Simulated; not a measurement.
Reactions of CH6B2O (`BCBO`).

Calculated with an electronic-structure code (gas phase, PBE0-D4/def2-TZVP geometries, no zero-point term in ΔE). CBS: MP2 limit from def2 TZ/QZ plus the TZ coupled-cluster correction, frozen cores. This one scheme is used for every species. Functionals use def2-TZVPP. For Ga outer-core shells are correlated without core-valence functions, which leaves a few kJ/mol of doubt a bond. Scalar relativity is left out up to krypton. Each species was taken in one conformer, which may not be the lowest.

```
                                                 reaction  CCSD(T)/CBS(def2) (kJ/mol)
                        `BCBO` + `NBCl` → `NBO` + `BCBCl`                           ?
                      `BCBO` + `C#CCO` → `BCBCC#C` + `OO`                         382
                          `BCBO` + `C=N` → `BCN=C` + `BO`                          79
               `BCBO` + `C[SiH2]O` → `C[SiH](O)BO` + `BC`                          51
              `BCBO` + `BO[SiH2]N` → `BO[SiH2]B` + `NCBO`                           ?
                `BCBO` + `CS[SiH3]` → `OBCS[SiH3]` + `BC`                          11
                              `BCBO` + NH₃ → `NCBO` + BH₃                          98
                      `BCBO` + `C=CCN` → `BNCC=C` + `CBO`                           ?
                  `BCBO` + `N[SiH3]` → `OBN[SiH3]` + `BC`                        -102
`BCBO` + `[CH3][GaH][O]CF` → `OBOCF` + `B[CH2][GaH][CH3]`                         -63
```

Q: Fill in the missing values. (Estimate.)

A: The calculation gave: `BCBO` + `NBCl` → `NBO` + `BCBCl`: +15.6 kJ/mol; `BCBO` + `BO[SiH2]N` → `BO[SiH2]B` + `NCBO`: +184.4 kJ/mol; `BCBO` + `C=CCN` → `BNCC=C` + `CBO`: -150.5 kJ/mol.

Largest T1 diagnostic: 0.016, for `BCBCC#C`.

Wall-clock times of runs on species here (4 to 14 atoms): PBE0-D4/def2-TZVPP single point (28 runs), 0.45 to 4.9 s each; PBE0-D4/def2-TZVP vibrational analysis (25 runs), 3.5 s to 5.4 min each. They ran on 2 to 4 threads of various AMD EPYC, Arm Neoverse and Intel Xeon processors (where recorded). Some hosts were shared, so the times are rough. The program was a development build.
